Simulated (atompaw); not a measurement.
**LDA (PW92) PAW (atompaw) dataset for iodine (I), scalar-relativistic all-electron reference.**

iodine, PAW, made with atompaw 4.2.0.5 (LDA (PW92), scalar-relativistic). Core [Kr] 4d10, reference 5s2 5p5. Waves: 5s (bound): rc 2.30 bohr; 5s channel at 2.15 Ry: rc 1.50 bohr; 5p (bound): rc 2.30 bohr; 5p channel at 1.05 Ry: rc 2.30 bohr. Local part: ultrasoft scheme with l = 2 at 0 Ry, radius 1.90 bohr. Core correction: smooth core density matched at 2.25 bohr. Augmentation charge: sinc compensation charge, radius 2.25 bohr; PAW radius 2.30 bohr; waves and projectors: custom rrkj gramschmidtortho.

(1) Does the generator finish with these settings?

Answers

(1) No. atompaw 4.2.0.5 stopped with "atompaw: The overlap operator has at least one negative eigenvalue!": the overlap operator built from these waves and projectors is not positive definite.

Timing: the atompaw run behind this lasted 2.8 s of wall time on one thread (processor not recorded).
